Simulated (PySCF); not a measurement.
Labels have come off several samples. The candidates:

A. `CO[Si@@H]([SiH3])[SiH2][SiH3]`
B. `C#C/C(=C/[SiH2]OC)[SiH2]Cl`
C. SMILES O=c1ccc(F)cc(F)c1
D. `C1(C#N)=C(C2CC2)P=CN1C`

Spectrum 1. 1H NMR (300 MHz, computed): δ 7.80 (m, 1H), 3.98 (s, 3H), 2.37 (m, 1H), 1.40 (m, 2H), 0.78 (m, 2H). 13C{1H} NMR (computed): δ 185.1 (C), 163.5 (CH), 118.0 (C), 115.4 (C), 40.5 (CH3), 20.5 (CH2), 16.8 (CH).

Spectrum 2. 1H NMR (300 MHz, computed): δ 7.25 (m, 1H), 7.13 (m, 1H), 7.02 (m, 1H), 6.84 (m, 1H). 13C{1H} NMR (computed): δ 182.9 (C), 175.1 (C), 174.9 (C), 156.1 (CH), 133.4 (CH), 132.7 (CH), 118.8 (CH).

Spectrum 3. 1H NMR (300 MHz, computed): δ 7.12 (t, 1H), 5.40 (s, 2H), 5.24 (d, 2H), 3.72 (s, 3H), 3.49 (s, 1H). 13C{1H} NMR (computed): δ 156.6 (CH), 150.4 (C), 99.5 (CH), 89.0 (C), 51.2 (CH3).

Spectrum 4. 1H NMR (300 MHz, computed): δ 5.82 (m, 1H), 3.60 (s, 3H), 3.58 (m, 3H), 3.48 (d, 3H), 3.44 (m, 1H), 3.25 (m, 1H). 13C{1H} NMR (computed): δ 55.5 (CH3).

PySCF 2.14 calculation with geometry from GFN2-xTB and shieldings: GIAO PBE0/pcSseg-1; non-relativistic, equivalent nuclei averaged, in vacuum, single conformer.

δ = σ(ref) − σ, references computed at the same level: 1H and 13C against TMS. Splittings of carbon signals by F and P are missing where no couplings were computed. Where no couplings were computed, multiplicities follow the n + 1 count of equivalent neighbours, and m marks all less simple cases (inequivalent or close neighbours, rings, F or P nearby). Shifts are as computed. Against solution values, carbons near 30 ppm lie about +3 ppm off and those near 130 ppm about +5 ppm. Of 1211 compounds with measured shifts, 218 miss one by over three times the rms of a fit or turn the order of signals round; such compounds aren't used in these exercises.

Task: Match each spectrum to its structure.

Result: 1–D, 2–C, 3–B, 4–A.

- Spectrum 1 (D): 7 13C signals; δC 163.5 is an aromatic CH next to a ring nitrogen; δC 118.0 is a nitrile carbon.
- Spectrum 2 (C): 7 13C signals; δC 182.9 is a ring carbonyl carbon; δC 175.1 is a unsaturated ring carbon.
- Spectrum 3 (B): 5 13C signals; δC 156.6 is an alkene CH; δC 150.4 is a fully substituted alkene carbon.
- Spectrum 4 (A): a single 13C signal, at 55.5 ppm (methyl carbon bonded to O); δH 3.60 is the hydrogen on a methyl carbon bonded to O; δH 5.82 is the hydrogen on a silicon bonded to O, 2 Si.

Timing: 4 timed runs behind this (PBE0/pcSseg-1 NMR shielding; inputs of 14 to 20 atoms) needed 24 to 89 s of wall time each, on one thread of Arm Neoverse N1 or Arm Neoverse V2. The hosts were shared with other jobs, which can slow a run.
